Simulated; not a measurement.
Results of a calculation; reference values are marked as such.
Q: Coulomb parameter of the 4f shell of the holmium ion Ho+ in the model configuration [Xe] 4f10 5d1 6s1, as a second difference U = [E(n + 0.5) + E(n - 0.5) - 2 E(n)] / (0.5)^2 with all orbitals relaxed. "Bare": the charge of the atom changes with n. "Screened": the 5d shell takes up the change at fixed total charge, which measures U(4f,4f) + U(5d,5d) - 2 U(4f,5d). Code: a radial shooting solver on a logarithmic mesh with Libxc functionals. Model: scalar-relativistic Kohn-Sham, SCAN, spin-unpolarised, spherical densities, finite nucleus; meta-GGA in the generalised Kohn-Sham scheme; Fermi nuclear charge, rms radius 5.2022 fm. Estimate both.

A: U(bare) = 15.921 eV, U(screened by 5d) = 5.236 eV, against the Slater integral F0(4f,4f) = 32.091 eV with frozen orbitals.

Timing: 5 timed runs behind this took 0.23 to 0.25 s of wall time each (median 0.24 s), on one thread (processor not recorded).
